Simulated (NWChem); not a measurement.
System: AlNH₆O₂; SMILES of its parts N.[OH][AlH][OH]

Parts of the log:

```
             Northwest Computational Chemistry Package (NWChem) 7.3.0
             --------------------------------------------------------

 C1  symmetry detected

                             Geometry "geometry" -> ""
                             -------------------------

 Output coordinates in angstroms (scale by  1.889725989 to convert to a.u.)

  No.       Tag          Charge          X              Y              Z
 ---- ---------------- ---------- -------------- -------------- --------------
    1 Al                  13.0000     0.29886609     0.00507983    -0.45517968
    2 H                    1.0000     0.36174426     0.00856774    -2.05562662
    3 O                    8.0000     0.61702206     1.50424018     0.36525990
    4 H                    1.0000     1.41638487     2.01913322     0.25590159
    5 O                    8.0000     0.65426581    -1.48747410     0.36225242
    6 H                    1.0000     1.47994736    -1.96441589     0.27960814
    7 N                    7.0000    -1.63682920    -0.02477344     0.11875970
    8 H                    1.0000    -1.74204976    -0.85946385     0.69858525
    9 H                    1.0000    -2.34498893    -0.03488397    -0.61362554
   10 H                    1.0000    -1.76879553     0.80431037     0.70107655

 Effective nuclear repulsion energy (a.u.)     177.6311493782

  pbe96 is a nonlocal functional; adding pw91lda local functional.

                                 NWChem DFT Module
                                 -----------------

 Summary of "ao basis" -> "ao basis" (spherical)
 ------------------------------------------------------------------------------
       Tag                 Description            Shells   Functions and Types
 ---------------- ------------------------------  ------  ---------------------
 Al                         def2-svp                 8       18   4s3p1d
 H                          def2-svp                 3        5   2s1p
 O                          def2-svp                 6       14   3s2p1d
 N                          def2-svp                 6       14   3s2p1d

            General Information
            -------------------
          SCF calculation type: DFT
          Wavefunction type:  closed shell.
          No. of atoms     :    10
          No. of electrons :    42
           Alpha electrons :    21
            Beta electrons :    21
          Charge           :     0
          Spin multiplicity:     1
          Use of symmetry is: off; symmetry adaption is: off
          Maximum number of iterations: 150
          AO basis - number of functions:    90
                     number of shells:    44
          Convergence on energy requested:  1.00D-06
          Convergence on density requested:  1.00D-05
          Convergence on gradient requested:  5.00D-04

              XC Information
              --------------
                     Hartree-Fock (Exact) Exchange  1.000
                     LC-wPBE(h)Exchange Functional  1.000
            Perdew 1991 LDA Correlation Functional  1.000 local
           PerdewBurkeErnz. Correlation Functional  1.000 non-local

           Range-Separation Parameters
           ---------------------------
           Alpha           :  0.00
           Beta            :  1.00
           Gamma           :  0.35
           Short-Range HF  :     F

             Grid Information
             ----------------
          Grid used for XC integration:  medium
          Radial quadrature: Mura-Knowles
          Angular quadrature: Lebedev.
          Tag              B.-S. Rad. Rad. Pts. Rad. Cut. Ang. Pts.
          ---              ---------- --------- --------- ---------
          Al                  1.25       88           9.0       590
          H                   0.35       45          11.0       434
          O                   0.60       49          10.0       434
          N                   0.65       49          10.0       434
          Grid pruning is: on
          Number of quadrature shells:   505
          Spatial weights used:  Erf1

      Superposition of Atomic Density Guess
      -------------------------------------

 Sum of atomic energies:        -448.41358059

      Non-variational initial energy
      ------------------------------

 Total energy =    -449.646995
 1-e energy   =    -971.711976
 2-e energy   =     344.433832
 HOMO         =      -0.390015
 LUMO         =       0.026896

   convergence    iter        energy       DeltaE   RMS-Dens  Diis-err
 ---------------- ----- ----------------- --------- --------- ---------
 d= 0,ls=0.0,diis     1   -450.7566096172 -6.28D+02  1.35D-02  1.26D+00
 d= 0,ls=0.0,diis     2   -450.7773953880 -2.08D-02  6.15D-03  1.25D+00
 d= 0,ls=0.0,diis     3   -450.8872081543 -1.10D-01  8.47D-04  8.57D-03
 d= 0,ls=0.0,diis     4   -450.8882632052 -1.06D-03  2.05D-04  3.93D-04
 d= 0,ls=0.0,diis     5   -450.8883143902 -5.12D-05  5.96D-05  5.42D-05
  Resetting Diis
 d= 0,ls=0.0,diis     6   -450.8883207091 -6.32D-06  2.46D-05  4.40D-06
 d= 0,ls=0.0,diis     7   -450.8883214455 -7.36D-07  4.84D-06  7.68D-08

         Total DFT energy =     -450.888321445536
      One electron energy =     -977.334656849373
           Coulomb energy =      393.658786576244
    Exchange-Corr. energy =      -44.843600550597
 Nuclear repulsion energy =      177.631149378190

 Numeric. integr. density =       41.999997311242

                       DFT Final Molecular Orbital Analysis
                       ------------------------------------

[...]
```

Level: LC-wPBE (HJS exchange hole, range parameter 0.35 per bohr)/def2-SVP, vertical spin-unrestricted ions. The geometry was optimised at PBE0/def2-SVP.

Question: Write an input that gives this output.

Answer: Several could match; the one computed here: the input that was run:
```
start job
memory heap 200 mb stack 900 mb global 1100 mb
geometry units angstroms noautoz
  Al     0.316575     0.029800    -0.451054
  H      0.491743     0.191580    -2.034891
  O      0.630573     1.423614     0.539155
  H      1.453809     1.911806     0.536695
  O      0.559278    -1.551408     0.229459
  H      1.370860    -2.052910     0.152752
  N     -1.654442     0.026178    -0.012542
  H     -1.830349    -0.857276     0.469685
  H     -2.309336     0.120478    -0.787269
  H     -1.796772     0.797394     0.642329
end
basis spherical
  * library def2-svp
end
dft
  xc xwpbe 1.00 cpbe96 1.0 hfexch 1.00
  cam 0.35 cam_alpha 0.0 cam_beta 1.0
  iterations 150
  vectors input atomic output neutral.movecs
end
task dft energy
charge 1
dft
  odft
  mult 2
  vectors input atomic output cation.movecs
end
task dft energy
```
